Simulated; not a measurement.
A set of 12 reactions (hydrogenolysis), with CCSD(T)/CBS values in kJ/mol:

| reaction | ΔE |
| --- | --- |
| `S[PH][GaH2]` + H₂ → `[PH2][GaH2]` + H₂S | 0.0 |
| `O[SiH](O)/C=C\[SiH2]Cl` + H₂ → `O[SiH](O)/C=C/[SiH3]` + HCl | 83.1 |
| `[OH][GaH][GeH3]` + H₂ → `[OH][GaH2]` + GeH₄ | 22.3 |
| `C[Se]B(F)Cl` + H₂ → `FB(Cl)[SeH]` + CH₄ | -65.3 |
| `[OH][Al]([SH])[CH2]F` + H₂ → `[CH3][Al]([OH])[SH]` + H–F | -153.2 |
| `FCCF` + H₂ → `CCF` + H–F | -113.3 |
| `CC(=N)CCl` + H₂ → `N=CCCl` + CH₄ | -45.6 |
| `B/C(=C\C)N=C` + H₂ → `B/C=C/C` + `C=N` | -64.9 |
| `[F][GaH][I]` + H₂ → `[GaH2][I]` + H–F | 67.0 |
| `[F][SnH]([F])[O][SiH3]` + H₂ → `[F][SnH2][F]` + `O[SiH3]` | 29.0 |
| `B[C](=C)[AlH][F]` + H₂ → `B[C](=C)[AlH2]` + H–F | 174.3 |
| `CC#C[SiH2]C` + H₂ → `CC#C[SiH3]` + CH₄ | -22.9 |

Gas-phase electronic energies from the program, PBE0-D4/def2-TZVP geometries. CBS: MP2 limit from def2 TZ/QZ plus the TZ coupled-cluster correction, frozen cores. This one scheme is used for every species. Double bonds are as drawn, so ΔE can hold a change between cis and trans. Functionals use def2-TZVPP. B3LYP here is the variant with VWN-RPA as its local correlation; programs differ in this. Elements past krypton have def2 core potentials. For Ga, Ge, I, Se, Sn outer-core shells are correlated without core-valence functions, which leaves a few kJ/mol of doubt a bond. Scalar relativity is left out up to krypton. Each species was taken in one conformer, which may not be the lowest. Close contacts that the SMILES don't draw, and that count in the energies: Ga···S 2.53 Å in `S[PH][GaH2]`.

Give the mean, mean absolute and largest difference (level minus CCSD(T)/CBS, kJ/mol) for: PBE-D4, PBE0-D4, ωB97M-V, B2PLYP, PBE, r2SCAN, PBE0, B3LYP, MP2/def2-TZVPP, SCS-MP2/def2-TZVPP, CCSD(T)/def2-TZVPP, MP2/def2-QZVPP, HF/CBS(def2), CCSD/CBS(def2). (An estimate is asked.)

Computed: 
```json
{"level": "PBE-D4", "mean": "4.1", "mean absolute": "7.0", "largest": "16.0"}
{"level": "PBE0-D4", "mean": "-1.2", "mean absolute": "4.3", "largest": "-16.5"}
{"level": "ωB97M-V", "mean": "0.0", "mean absolute": "4.8", "largest": "-11.2"}
{"level": "B2PLYP", "mean": "-2.6", "mean absolute": "7.2", "largest": "-11.8"}
{"level": "PBE", "mean": "-0.6", "mean absolute": "7.0", "largest": "-19.7"}
{"level": "r2SCAN", "mean": "3.4", "mean absolute": "5.9", "largest": "13.5"}
{"level": "PBE0", "mean": "-5.2", "mean absolute": "7.1", "largest": "-22.3"}
{"level": "B3LYP", "mean": "-5.9", "mean absolute": "11.5", "largest": "-19.5"}
{"level": "MP2/def2-TZVPP", "mean": "2.1", "mean absolute": "3.8", "largest": "7.2"}
{"level": "SCS-MP2/def2-TZVPP", "mean": "-0.9", "mean absolute": "3.5", "largest": "-7.8"}
{"level": "CCSD(T)/def2-TZVPP", "mean": "-2.1", "mean absolute": "3.4", "largest": "-8.2"}
{"level": "MP2/def2-QZVPP", "mean": "3.4", "mean absolute": "5.4", "largest": "8.0"}
{"level": "HF/CBS(def2)", "mean": "-17.4", "mean absolute": "19.5", "largest": "-50.6"}
{"level": "CCSD/CBS(def2)", "mean": "-4.4", "mean absolute": "4.4", "largest": "-10.1"}
```

The largest T1 diagnostic in the set is 0.015, for `[OH][GaH2]` (customary mark 0.02).

CCSD(T)/CBS is a level of theory with its own doubt, and the functionals carry their triple-zeta basis error, so these figures describe this set and don't rank the functionals.

Wall times of runs on species here (2 to 14 atoms): PBE-D4/def2-TZVPP single point (32 runs), 0.1 to 63 s each on 2 to 4 threads, plus one NVIDIA H100 GPU for 2 of the runs; B97M-V/def2-TZVPP single point (28 runs), 0.15 to 13 s each on 2 to 4 threads; CCSD(T)/def2-QZVPP single point (9 runs), 0.15 to 33 s each on 2 threads, plus one NVIDIA H100 GPU for 2 of the runs; MP2/def2-QZVPP single point (23 runs), 4.3 to 39 s each on 2 to 4 threads, plus one NVIDIA H100 GPU for 2 of the runs; CCSD(T)/def2-TZVPP single point (32 runs), 0.1 s to 6.2 min each on 2 to 4 threads, plus one NVIDIA H100 GPU for 3 of the runs; PBE0-D4/def2-TZVP vibrational analysis (28 runs), 0.15 s to 3.6 min each on 2 to 4 threads. They ran on various AMD EPYC, Arm Neoverse and Intel Xeon processors (where recorded). Some hosts and some GPUs were shared, and the program was a development build.
